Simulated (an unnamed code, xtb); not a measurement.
PBE-D3(BJ) against CCSD(T) for InH3, multiplicity 1. Each level is taken at its own relaxed geometries (xtb for GFN2-xTB; the unnamed code for the rest; where no basis is named, def2-TZVP with def2 ECPs; correlated levels with the program's default frozen cores; DFT functionals carry a dispersion term only where D3 is named).

The structure compared is the lowest at CCSD(T) among those that both levels reach and that pass the checks made (modes over 15 cm⁻¹, clear bonding, no singlet with degenerate open orbitals and, where defined, T1 under 0.022 for singlets or 0.03 for open shells and <S²> within 0.1 of the pure value). Its geometry at PBE-D3(BJ):

```xyz
4

In     0.0000     0.0000     0.0000
H      1.7366     0.0000     0.0000
H     -0.8682     1.5039     0.0000
H     -0.8682    -1.5039     0.0000
```
Charge 0, spin multiplicity 1.

```
quantity                               GFN2-xTB     HF  PBE-D3(BJ)    MP2  CCSD(T)
-------------------------------------  --------  -----  ----------  -----  -------
mean In–H bond (Å)                        1.719  1.735       1.737  1.707        …
highest mode (cm⁻¹)                        1587   1889        1755   1928        …
harmonic zero-point energy (kcal/mol)      9.08  10.80       10.04  10.96        …
```

Question: Estimate the withheld CCSD(T) values from the levels shown.

Answer: 
- mean In–H bond (Å), CCSD(T): 1.722
- highest mode (cm⁻¹), CCSD(T): 1859
- harmonic zero-point energy (kcal/mol), CCSD(T): 10.60

PBE-D3(BJ) − CCSD(T): mean In–H bond (Å) +0.014; highest mode (cm⁻¹) -104; harmonic zero-point energy (kcal/mol) -0.56.

The ab initio and DFT runs are restricted. Only some starts were tried; other isomers or loose complexes may lie lower. Modes are matched by rank, not by symmetry. 

CCSD(T) is a level with limits of its own, so these are differences from it and not errors. Differences are taken before rounding.
CCSD(T): Frozen orbitals beyond the core potentials: 4.
Bonds are judged by distance (1.2 times the sum of covalent radii, 1.32 for bridging hydrogen, 1.5 where pieces are held stiffly; atoms across a flat four-ring of two O, N, S or halogen bridges, and doubly bridged s-block atoms, are not joined).
